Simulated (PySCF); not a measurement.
# TDDFT excited states: C7H7OP

C7H7OP.
Numbering: `[CH3:1][C:2](=[O:3])[c:4]1[cH:5][cH:6][p:7][cH:8][cH:9]1` (hydrogens: H10, H11, H12 on C1; H13 on C5; H14 on C6; H15 on C8; H16 on C9)

Structure used (GFN2-xTB), in Å, numbered top down from 1:
```
atom  x, y, z in Å
C1     2.4424    0.4217   -0.0823
C2     1.4066   -0.6728   -0.1824
O3     1.7291   -1.8273   -0.3642
C4    -0.0202   -0.2845   -0.0458
C5    -0.4232    1.0403    0.1280
C6    -1.7368    1.4270    0.2639
P7    -3.1155    0.3707    0.2481
C8    -2.3132   -1.1528    0.0186
C9    -0.9557   -1.3226   -0.0983
H10    3.4312   -0.0195   -0.1785
H11    2.3678    0.9286    0.8774
H12    2.2977    1.1501   -0.8774
H13    0.3290    1.8161    0.1590
H14   -1.9443    2.4824    0.3949
H15   -2.9469   -2.0295   -0.0321
H16   -0.5557   -2.3190   -0.2405
```

Method: PySCF 2.14.0, density-fitted response routines, TDDFT B3LYP/def2-SVPD, vertical, gas phase, core orbitals frozen in the response.

| state | E (eV) | E (kJ/mol) | λ (nm) | f | main configurations (H = HOMO, L = LUMO) |
| --- | --- | --- | --- | --- | --- |
| S1 | 3.46 | 334 | 358.4 | 0.0001 | H-1→L (91%) |
| S2 | 4.39 | 424 | 282.3 | 0.011 | H-2→L (99%) |
| S3 | 4.49 | 433 | 276.4 | 0.039 | H-3→L (66%), H→L+1 (20%), H→L (12%) |
| S4 | 4.56 | 440 | 271.7 | 0.279 | H→L (77%), H-3→L (10%) |
| S5 | 5.18 | 500 | 239.4 | 0.0001 | H-1→L+1 (96%) |
| S6 | 5.43 | 524 | 228.3 | 0.0000 | H-2→L+1 (96%) |
| S7 | 5.53 | 534 | 224.0 | 0.0001 | H-4→L (91%) |
| S8 | 5.70 | 549 | 217.7 | 0.140 | H→L+1 (64%), H-3→L (22%) |

Triplets, Tamm–Dancoff:

```tsv
state	E (eV)	λ (nm)	main configurations (H = HOMO, L = LUMO)
T1	2.91	426.4	H→L (94%)
T2	3.07	403.9	H-1→L (88%), H-1→L+2 (9%)
T3	3.65	339.8	H-2→L (95%)
```

The lowest singlet lies at 3.46 eV (358 nm, ultraviolet) and is dark (f under 0.0005); its leading configuration is HOMO-1→LUMO (91%). The most intense listed level is S4 at 4.56 eV (272 nm, f = 0.279), 1.10 eV above S1. Löwdin shares by element: HOMO carbon 44% or more, phosphorus 26% (atoms not listed hold the other 30%); LUMO phosphorus 27%, carbon 24% or more, oxygen 12% (atoms not listed hold the other 36%). Of the 8 states listed, 4 reach f = 0.01 and 4 stay under 0.0005. The listed states span 2.24 eV, and the widest gap between neighbours is 0.93 eV (S1 to S2). Orbital energies (eV): HOMO-3 -7.93, HOMO-2 -7.86, HOMO-1 -7.30, HOMO -7.26, LUMO -2.60, LUMO+1 -1.25, LUMO+2 -0.24. No computed singlet lies in the visible range (380 to 750 nm); the lowest, at 358 nm, stands 0.20 eV above its violet end (3.26 eV); a Tamm–Dancoff triplet lies at 426 nm, without intensity as long as spin–orbit coupling is left out. Singlets were solved by full linear response, triplets in the Tamm–Dancoff approximation.

One conformer stands for the species.

The TDDFT B3LYP/def2-SVPD run behind this (16 atoms in its input) took 58 s of wall time on one thread of Intel Xeon Platinum 8259CL, with a peak memory of 0.97 GiB. The host was shared, so the time is rough.
